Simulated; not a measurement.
Bh III, 105 electrons, occupied as [Rn] 5f14 6d4 7s1.

Method: scalar-relativistic Kohn-Sham, BLYP, spin-polarised, spherical densities, point nucleus; open shells are filled with parallel spins first (spin-orbit coupling, left out, can overturn this in heavy ions); computed with a radial shooting solver on a logarithmic mesh with Libxc functionals.

Energy parts (hartree):
total: -41569.8878
kinetic: 53659.2869
electron-nucleus: -109537.1203
Hartree: 14935.4634
exchange-correlation: -627.5178

Orbitals (lengths in bohr, moments of r in powers of bohr; <r^-3> diverges for s and p1/2; r(90%) holds 90 % of the orbital's charge):
orbital  occ.  eigenvalue (hartree)  r(90%)   <1/r>       <r^4>  <r^-3>
1s up       1             -6277.754  0.0201   169.8   8.162e-08       -
1s down     1             -6277.753  0.0201   169.8   8.162e-08       -
2s up       1             -1250.467  0.0704   39.96  0.00001027       -
2s down     1             -1250.463  0.0704   39.96  0.00001027       -
2p up       3             -963.8261  0.0725   29.46  0.00001161   93490
2p down     3             -963.8223  0.0725   29.46  0.00001161   93490
3s up       1             -330.9241   0.171   14.35   0.0003641       -
3s down     1             -330.9225   0.171   14.35   0.0003641       -
3p up       3             -254.0332   0.187   11.50   0.0005120   24130
3p down     3             -254.0316   0.187   11.50   0.0005120   24130
3d up       5             -203.8111   0.177   10.43   0.0004076    2257
3d down     5             -203.8082   0.177   10.43   0.0004076    2257
4s up       1             -92.30893   0.355   6.273    0.006891       -
4s down     1             -92.30536   0.355   6.273    0.006891       -
4p up       3             -67.43703   0.397   5.190     0.01077    6853
4p down     3             -67.43374   0.397   5.190     0.01077    6853
4d up       5             -48.30412   0.419   4.661     0.01312   600.3
4d down     5             -48.30024   0.419   4.661     0.01312   600.3
4f up       7             -29.85797   0.415   4.312     0.01240   140.3
4f down     7             -29.85430   0.415   4.313     0.01240   140.3
5s up       1             -23.15867   0.696   2.944      0.1043       -
5s down     1             -23.15031   0.696   2.944      0.1043       -
5p up       3             -15.02002   0.807   2.434      0.1872    1880
5p down     3             -15.01257   0.807   2.433      0.1872    1880
5d up       5              -8.22572   0.938   2.063      0.3383   142.1
5d down     5              -8.21804   0.938   2.064      0.3370   142.2
6s up       1              -4.30336    1.49   1.285       2.150       -
6s down     1              -4.26793    1.48   1.293       2.098       -
6p up       3              -2.30412    1.91  0.9787       5.792   321.7
6p down     3              -2.23676    1.89  0.9895       5.604   331.2
5f up       7              -2.00754    1.28   1.572       1.217   21.45
5f down     7              -1.98909    1.27   1.580       1.163   21.66
7s up       1              -0.87157    3.61  0.4978       74.15       -
6d up       4              -0.82308    2.94  0.6449       32.06   12.59
7s down     0              -0.78966    3.73  0.4835       83.84       -
6d down     0              -0.73097    3.01  0.6424       35.34   12.68

The highest occupied level is 6d up at -22.397 eV. Spin moment in Bohr magnetons: 5. Summed over all electrons, <r^2> = 61.12 bohr^2, which gives a Langevin (diamagnetic) susceptibility term of -48.4 x 10^-6 cm^3/mol. The density falls to 0.001 e/bohr^3 at r = 4.01 bohr. For comparison, the ionisation energy in NIST's Atomic Spectra Database is 26.7 eV (semi-empirical). In exact Kohn-Sham theory the highest level is minus the ionisation energy, but local and semilocal functionals leave it too shallow, through self-interaction and a potential that decays too fast; potentials with the right tail come closer.

Run on one thread of a shared host, so times are rough (AMD EPYC 7R43 64-Core Processor): 0.43 s of CPU time, 0.43 s wall, 15 iterations on 2626 mesh points.
